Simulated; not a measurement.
Results at the PBE0-D4/def2-TZVP geometry: HOMO energy (ωB97M-V/def2-TZVPP) -9.41 eV; LUMO energy (PBE0/def2-TZVPP) 0.11 eV; size of the dipole moment (PBE/def2-TZVPP) 1.60 D.

Each molecule was computed in one conformer, which needn't be the lowest.

(1) Which molecule gave them?
A. `CS[SiH](O)S`
B. `FC1C=C[SiH2]1`
C. `NC([SiH3])=S`
D. `C=[C]1C[CH2][Zn]1`

## Answers

(1) A. The others give `FC1C=C[SiH2]1`: -10.12, -0.67, 1.71; `NC([SiH3])=S`: -8.34, -1.46, 3.74; `C=[C]1C[CH2][Zn]1`: -8.44, -1.95, 0.64.

Wall time of a run on species here: PBE0-D4/def2-TZVP vibrational analysis, 2.5 min. It ran on 2 threads of Arm Neoverse V1. Shared host; development build.
